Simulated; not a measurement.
A set of 12 reactions (ligand exchange), with CCSD(T)/CBS values in kJ/mol:

```tsv
reaction	ΔE
`F[SiH2]O[SiH3]` + NH₃ → `N[SiH2]O[SiH3]` + H–F	87.3
`CB[SiH2][AlH2]` + HCl → `CB[SiH2]Cl` + `[AlH3]`	-73.1
`[SiH3]N[SiH2][SeH]` + `P[SeH]` → `P[Se][SiH2][SeH]` + `N[SiH3]`	-1.9
`CB[CH](F)[AlH2]` + `OP[SiH3]` → `O[P]([AlH2])[SiH3]` + `CBCF`	-38.1
`[CH3][AlH][SnH2][OH]` + `CNC` → `C[N](C)[SnH2][OH]` + `[CH3][AlH2]`	45.5
`[SiH3][N]([SiH3])[GeH3]` + `N=CO` → `O/C=N/[SiH3]` + `[SiH3][NH][GeH3]`	14.3
`F[SiH](Cl)[SiH2][SiH3]` + `BNC` → `BN(C)[SiH2][SiH3]` + `F[SiH2]Cl`	-34.2
`[OH][Cd][O][SiH3]` + `[SiH3]SS` → `[SiH3]SS[SiH3]` + `[OH][Cd][OH]`	44.5
`C[BH][AlH][F]` + `N[SiH3]` → `CBN[SiH3]` + `[F][AlH2]`	-169.8
`C[SiH](N)[AlH][Cl]` + `N=C=O` → `O=C=[N][AlH][Cl]` + `C[SiH2]N`	-152.5
`C=CC[SiH3]` + `CC(=N)O` → `C/C(O)=N\[SiH3]` + `C=CC`	-49.4
`CN([SiH3])B[SiH3]` + `OCF` → `FCOB[SiH3]` + `CN[SiH3]`	19.5
```

Isolated molecules relaxed with PBE0-D4/def2-TZVP; ΔE leaves out vibrations. CBS: MP2 limit from def2 TZ/QZ plus the TZ coupled-cluster correction, frozen cores. This one scheme is used for every species. Double bonds are as drawn, so ΔE can hold a change between cis and trans. Functionals use def2-TZVPP. B3LYP here is the variant with VWN-RPA as its local correlation; programs differ in this. def2 core potentials past Kr. For Cd, Ge, Se, Sn outer-core shells are correlated without core-valence functions, which leaves a few kJ/mol of doubt a bond. Scalar relativity is left out up to krypton. Each species was taken in one conformer, which may not be the lowest.

Give the mean, mean absolute and largest difference (level minus CCSD(T)/CBS, kJ/mol) for: PBE-D4, r2SCAN-D4, PBE0-D4, B2PLYP, r2SCAN, PBE0, B3LYP, MP2/def2-TZVPP, CCSD/def2-TZVPP, HF/def2-QZVPP, MP2/def2-QZVPP, SCS-MP2/def2-QZVPP, MP2/CBS(def2), CCSD/CBS(def2). (An estimate is asked.)

Computed: 
```
             level  mean  mean absolute  largest
            PBE-D4   6.2           11.9     26.5
         r2SCAN-D4   2.1            4.3     11.2
           PBE0-D4   4.2            7.8     17.7
            B2PLYP  -1.3            5.4     -9.5
            r2SCAN   2.2            4.6     12.1
              PBE0   4.4            8.1     20.1
             B3LYP   0.4            8.0    -14.9
    MP2/def2-TZVPP  -3.1            4.8    -10.7
   CCSD/def2-TZVPP   0.5            3.6     13.1
     HF/def2-QZVPP  -7.2           19.2    -43.0
    MP2/def2-QZVPP  -3.8            4.8    -10.6
SCS-MP2/def2-QZVPP  -3.8            5.9    -13.2
     MP2/CBS(def2)  -4.3            5.1    -10.6
    CCSD/CBS(def2)  -0.6            2.9     -7.0
```

The largest T1 diagnostic in the set is 0.018, for `N=C=O` (customary mark 0.02).

CCSD(T)/CBS is a level of theory with its own doubt, and the functionals carry their triple-zeta basis error, so these figures describe this set and don't rank the functionals.

Wall times of runs on species here (2 to 15 atoms): PBE-D4/def2-TZVPP single point (47 runs), 0.2 to 16 s each on 2 to 4 threads, plus one NVIDIA H100 GPU for one of the runs; PBE0-D4/def2-TZVPP single point (47 runs), 0.15 to 19 s each on 2 to 4 threads, plus one NVIDIA H100 GPU for one of the runs; CCSD(T)/def2-QZVPP single point (10 runs), 0.75 s to 9.2 min each on 2 to 4 threads, plus one NVIDIA H100 GPU for one of the runs; MP2/def2-QZVPP single point (37 runs), 1.9 to 74 s each on 2 to 4 threads, plus one NVIDIA H100 GPU for one of the runs; CCSD(T)/def2-TZVPP single point (47 runs), 0.25 s to 18 min each on 2 to 4 threads, plus one NVIDIA H100 GPU for one of the runs; PBE0-D4/def2-TZVP vibrational analysis (38 runs), 1.2 s to 7.7 min each on 2 to 4 threads. They ran on various AMD EPYC, Arm Neoverse and Intel Xeon processors (where recorded). Some hosts and some GPUs were shared, and the program was a development build.
